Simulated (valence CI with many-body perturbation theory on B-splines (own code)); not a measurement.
Hyperfine factors and g values of Th LVII

Computed by configuration interaction combined with many-body perturbation theory (CI+MBPT): six valence electrons over a frozen Dirac-Fock core [Ar] 3d10, radial functions for each j: 9 s, 9 p, 8 d, 6 f, 3 g, 1 h, with the one-electron correlation potential Σ1 (screened to all orders), the two-electron term Σ2, the three-electron term Σ3, Breit, model QED; selected single and double excitations, second order for the rest, scaled by the run's own slope (own B-spline code, finite nucleus).

No measured spectrum was set against this ion. As an estimate, large intervals hold to a few tenths of a per cent, small ones and those within an open d or f shell to about a per cent. Among the levels kept, up to 620 cm⁻¹ of a level comes from second order outside the variational space, and about a tenth of that is noise between levels of different J, which matters for small intervals.

A/g_I is the dipole constant over the nuclear g factor μ/I (μ in nuclear magnetons, uniformly magnetised nucleus), B/Q the quadrupole constant per barn. Both hold the static response of the core; the bare values leave it out. Large factors of s and p1/2 electrons are usually good to 5 to 10 %; those of open d and f shells near neutrality can be off by tens of per cent, and small factors of p3/2, d and f electrons come from cancelling terms and can be off by a factor of two or in sign, in half-filled shells by more. B is blank for J = 1/2, where it vanishes, and for nearly pure S terms. Energies count from the lowest level. Levels with J = 0 are left out.

Levels are named by their leading jj configuration (3d3/2^4 stands for four electrons in 3d with j = 3/2), which in mixed levels can hold well under half, so a name can repeat and another be missing. Letters in brackets count levels of one name in rising energy.

```
                             Level  E (× 10³ cm⁻¹)      g  A/g_I (MHz)  A/g_I bare  B/Q (MHz/b)  B/Q bare
        (4s^2 4p1/2^2 4p3/2^2) J=2            0.00  1.333       123000      119000        16300     15900
    (4s^2 4p1/2^2 4p3/2 4d3/2) J=2          1710.2  1.046        94100       91900        -3730     -3590
    (4s^2 4p1/2^2 4p3/2 4d3/2) J=1          1750.2  1.104        87900       86000      -119000   -117000
    (4s^2 4p1/2^2 4p3/2 4d3/2) J=3          1754.2  1.086        92300       90300       287000    280000
          (4s^2 4p1/2 4p3/2^3) J=1          2169.1  1.494      -240000     -236000      -132000   -128000
    (4s^2 4p1/2^2 4p3/2 4d5/2) J=4          2179.1  1.252        60400       59000       291000    284000
          (4s^2 4p1/2 4p3/2^3) J=2          2215.1  1.151       490000      476000      -280000   -273000
    (4s^2 4p1/2^2 4p3/2 4d5/2) J=2          2221.8  1.235        41700       41600      -171000   -167000
    (4s^2 4p1/2^2 4p3/2 4d5/2) J=3          2331.4  1.208        53700       52700       -11200    -10400
    (4s^2 4p1/2^2 4p3/2 4d5/2) J=1          2374.1  1.057       -53200      -48800        36700     35900
          (4s 4p1/2^2 4p3/2^3) J=2          3364.1  1.482      1160000     1130000      -257000   -250000
        (4s^2 4p1/2^2 4d3/2^2) J=2          3454.2  0.765        63400       63800         1670      1630
          (4s 4p1/2^2 4p3/2^3) J=1          3498.0  1.176      -868000     -846000      -103000   -101000
(4s^2 4p1/2 4p3/2^2 4d3/2) J=2 [a]          3830.4  1.032       258000      252000      -132000   -129000
(4s^2 4p1/2 4p3/2^2 4d3/2) J=1 [a]          3831.5  1.007       212000      207000       -33900    -33300
(4s^2 4p1/2 4p3/2^2 4d3/2) J=3 [a]          3872.2  1.073       248000      242000         2930      3140
    (4s^2 4p1/2 4p3/2^2 4d3/2) J=4          3912.2  1.047       284000      277000        45800     45400
    (4s^2 4p1/2^2 4d3/2 4d5/2) J=3          3953.3  1.074        37100       37500         8280      8130
(4s^2 4p1/2 4p3/2^2 4d3/2) J=2 [b]          3973.7  0.806       403000      394000       151000    148000
    (4s^2 4p1/2^2 4d3/2 4d5/2) J=4          3982.7  1.043        42200       42400       103000    102000
    (4s^2 4p1/2^2 4d3/2 4d5/2) J=2          3996.9  1.148        32000       32400       -27900    -27600
    (4s^2 4p1/2^2 4d3/2 4d5/2) J=1          4024.0  1.511         3760        4150        14200     14100
(4s^2 4p1/2 4p3/2^2 4d3/2) J=3 [b]          4062.9  1.178        11600       11300        30000     29500
(4s^2 4p1/2 4p3/2^2 4d3/2) J=2 [c]          4078.4  1.255       162000      157000        -3000     -3360
(4s^2 4p1/2 4p3/2^2 4d3/2) J=1 [b]          4094.5  1.531       337000      325000        20300     19900
    (4s^2 4p1/2^2 4p3/2 4f5/2) J=3          4156.8  0.979        37300       37100       -57700    -56800
(4s^2 4p1/2 4p3/2^2 4d3/2) J=1 [c]          4169.9  0.854      -332000     -321000        14500     14500
    (4s^2 4p1/2^2 4p3/2 4f5/2) J=2          4194.1  0.926        17600       18500      -168000   -164000
    (4s^2 4p1/2^2 4p3/2 4f5/2) J=1          4213.8  0.476       -79300      -73400        26500     25400
    (4s^2 4p1/2^2 4p3/2 4f5/2) J=4          4235.5  1.114        54200       53600       132000    128000
    (4s^2 4p1/2 4p3/2^2 4d5/2) J=3          4282.9  1.310      -124000     -120000        32700     32200
(4s^2 4p1/2 4p3/2^2 4d5/2) J=4 [a]          4284.6  1.301       -73200      -71100        84900     83300
    (4s^2 4p1/2^2 4p3/2 4f7/2) J=3          4327.4  1.156        11100       12100      -205000   -201000
    (4s^2 4p1/2^2 4p3/2 4f7/2) J=5          4327.8  1.200        42900       42100       247000    239000
    (4s^2 4p1/2^2 4p3/2 4f7/2) J=4          4329.7  1.146        34400       34300         2780      1660
(4s^2 4p1/2 4p3/2^2 4d5/2) J=4 [b]          4346.6  1.177       246000      240000         7910      7980
```

(1) Take the isotope of mass number 229, with I = 5/2, μ = 0.46 μN and Q = 3.11 b. What is the hyperfine structure of (4s^2 4p1/2^2 4p3/2 4d3/2) J=1?

## Answers

(1) From the table A = 16200 MHz, B = -371000 MHz. Shifts from the centre of gravity in MHz: F = 3/2: -316000, F = 5/2: 281000, F = 7/2: -52200.

Run time: the run behind this took 15 min (wall time) on one thread of Intel Xeon at 2.3 GHz. The host was shared, so the time is rough.
